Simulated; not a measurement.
Consider the ligand exchange at a B–O bond: `FBOCS` + `OC(F)(F)F` → `FBOC(F)(F)F` + `OCS`.

Gas-phase electronic energies from the program, PBE0-D4/def2-TZVP geometries. CCSD(T)/CBS adds triple-zeta CCSD(T) − MP2 to the extrapolated MP2 energy (def2 sets, frozen cores). DFT in def2-TZVPP. HSE06 is defined as in plane-wave codes. One conformer a species, not always the lowest.

```tsv
level	ΔE (eV)
revPBE-D4	0.31
PBE0-D4	0.30
HSE06-D4	0.30
B2PLYP	0.30
HSE06	0.30
LC-ωPBE	0.30
CCSD/def2-SVP	0.35
SCS-MP2/def2-QZVPP	0.28
```

What does CCSD(T)/CBS give? (Estimate.)

The program gave: +0.27 eV. The listed levels differ from it by 0.04, 0.03, 0.03, 0.03, 0.03, 0.03, 0.08, 0.01 eV.

Largest T1 diagnostic among the species: 0.013.

At CCSD(T), def2-SVP lies +0.09 eV from the extrapolated value and def2-TZVPP +0.02 eV. In def2-TZVPP, CCSD(T) changes the Hartree–Fock value by +0.04 eV (the triples alone add +0.01 eV) and MP2 changes it by +0.06 eV. Leaving LDA and LC-ωPBE aside and taking each functional with its dispersion term where it has one, the values, not all of them listed here, spread over 0.03 eV, from ωB97X-V to PBE-D4.

CCSD(T)/CBS has its own doubt, a few kJ/mol and more with outer-core shells, so smaller differences from it don't rank the levels.

Wall times of runs on species here (6 to 9 atoms): revPBE-D4/def2-TZVPP single point (4 runs), 0.95 to 3.8 s each; CCSD(T)/def2-TZVPP single point (4 runs), 12 s to 2.1 min each. They ran on 2 to 4 threads of Intel Xeon Platinum 8259CL or Intel Xeon Platinum 8488C (where recorded). Some hosts were shared, so the times are rough. The program was a development build.
